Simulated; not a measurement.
Calculated with an electronic-structure code (gas phase, PBE0-D4/def2-TZVP geometries, no zero-point term in ΔE). CBS: MP2 limit from def2 TZ/QZ plus the TZ coupled-cluster correction, frozen cores. This one scheme is used for every species. Functionals use def2-TZVPP. Each species was taken in one conformer, which may not be the lowest.

Reaction (ligand exchange at the Si–C bond): `C[SiH](N)O[SiH3]` + NH₃ → `N[SiH](N)O[SiH3]` + CH₄

**Question.** Is it downhill or uphill in electronic energy at CCSD(T)/CBS, and by how much? (Estimate.)

**Answer.** Computed: Downhill: ΔE = -71.5 kJ/mol.

**Question.** What do these levels give: PBE, HF/def2-TZVPP, SCS-MP2/def2-TZVPP, CCSD/def2-TZVPP, SCS-MP2/def2-QZVPP, MP2/CBS(def2)? (Best estimate.)

**Answer.** The program gave: PBE -65.6, HF/def2-TZVPP -80.8, SCS-MP2/def2-TZVPP -74.3, CCSD/def2-TZVPP -72.5, SCS-MP2/def2-QZVPP -74.5, MP2/CBS(def2) -73.2 kJ/mol.

Largest T1 diagnostic among the species: 0.011.

In def2-TZVPP, CCSD(T) changes the Hartree–Fock value by +9.3 kJ/mol (the triples alone add +1.0 kJ/mol) and MP2 changes it by +7.6 kJ/mol.

Wall times of runs on species here: PBE0-D4/def2-TZVP relaxation (4 runs), 0.85 s to 1.7 min each. They ran on 2 threads of AMD EPYC 7R13 (where recorded), plus one NVIDIA H100 GPU for 2 of the runs. Some shared hosts and GPUs; development build.
